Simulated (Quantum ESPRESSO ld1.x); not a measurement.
The run below uses ld1.x (Quantum ESPRESSO 7.5).

```
 &input
    atom='Ac',
    iswitch=1,
    rel=1,
    lsd=1,
    dft='PZ',
    config='[Hg] 6p5 7s2 7p1',
    prefix='ld1',
    max_out_wfc=37,
    file_charge='ld1.rho',
 /
```

Command: `OMP_NUM_THREADS=1 ld1.x < ld1.in > ld1.out`

Output (excerpt):

```
     Program LD1 v.7.5 starts

     --------------------------- All-electron run ----------------------------

     scalar relativistic calculation

     atomic number is 89.00
     dft =PZ   lsd =1 sic =0 latt =0  beta=0.20 tr2=1.0E-14
     Exchange-correlation= PZ
                           (   1   1   0   0   0   0   0)
     mesh =2137 r(mesh) =  99.42103 a.u. xmin = -8.00 dx = 0.00800
     1 Ry =  13.60569312 eV, c = 137.03599908

     n l     nl                  e(Ry)          e(Ha)          e(eV)
     1 0     1S 1( 1.00)     -7868.5560     -3934.2780   -107057.1584
     2 0     2S 1( 1.00)     -1453.4682      -726.7341    -19775.4427
     2 1     2P 1( 3.00)     -1220.6044      -610.3022    -16607.1694
     3 0     3S 1( 1.00)      -363.1393      -181.5696     -4940.7618
     3 1     3P 1( 3.00)      -297.9665      -148.9832     -4054.0405
     4 0     4S 1( 1.00)       -90.8817       -45.4408     -1236.5080
     4 1     4P 1( 3.00)       -69.5711       -34.7856      -946.5631
     3 2     3D 1( 5.00)      -238.5897      -119.2949     -3246.1786
     5 0     5S 1( 1.00)       -20.2675       -10.1338      -275.7535
     5 1     5P 1( 3.00)       -13.8140        -6.9070      -187.9488
     4 2     4D 1( 5.00)       -47.1840       -23.5920      -641.9703
     6 0     6S 1( 1.00)        -3.8952        -1.9476       -52.9975
     5 2     5D 1( 5.00)        -6.8323        -3.4161       -92.9576
     4 3     4F 1( 7.00)       -23.0809       -11.5404      -314.0312
     6 1     6P 1( 3.00)        -2.3270        -1.1635       -31.6598
     7 0     7S 1( 1.00)        -0.8429        -0.4215       -11.4687
     7 1     7P 1( 1.00)        -0.5187        -0.2593        -7.0571
     1 0     1S 2( 1.00)     -7868.5526     -3934.2763   -107057.1125
     2 0     2S 2( 1.00)     -1453.4664      -726.7332    -19775.4176
     2 1     2P 2( 3.00)     -1220.6019      -610.3009    -16607.1345
     3 0     3S 2( 1.00)      -363.1371      -181.5686     -4940.7325
     3 1     3P 2( 3.00)      -297.9641      -148.9821     -4054.0087
     4 0     4S 2( 1.00)       -90.8784       -45.4392     -1236.4633
     4 1     4P 2( 3.00)       -69.5676       -34.7838      -946.5152
     3 2     3D 2( 5.00)      -238.5875      -119.2938     -3246.1488
     5 0     5S 2( 1.00)       -20.2592       -10.1296      -275.6410
     5 1     5P 2( 3.00)       -13.8048        -6.9024      -187.8236
     4 2     4D 2( 5.00)       -47.1801       -23.5901      -641.9186
     6 0     6S 2( 1.00)        -3.8491        -1.9246       -52.3698
     5 2     5D 2( 5.00)        -6.8176        -3.4088       -92.7582
     4 3     4F 2( 7.00)       -23.0769       -11.5385      -313.9773
     6 1     6P 2( 2.00)        -2.2778        -1.1389       -30.9905
     7 0     7S 2( 1.00)        -0.8092        -0.4046       -11.0102
     7 1     7P 2( 0.00)        -0.4866        -0.2433        -6.6200

     final scf error:  9.7E-16 reached in  30 iterations

     Etot =  -51379.591242 Ry,  -25689.795621 Ha, -699054.951228 eV
     Total magnetization:    2.00 Bohr mag.

     Ekin =   59684.674902 Ry,   29842.337451 Ha,  812051.370857 eV
     Encl = -129389.310314 Ry,  -64694.655157 Ha,-1760431.249527 eV
     Eh   =   19187.773470 Ry,    9593.886735 Ha,  261062.957541 eV
     Exc  =    -862.729300 Ry,    -431.364650 Ha,  -11738.030099 eV
```

Run on one thread of a shared host, so times are rough (Intel(R) Xeon(R) Processor @ 2.60GHz): 0.92 s of CPU time, 2.1 s wall, 30 iterations on 2137 mesh points.
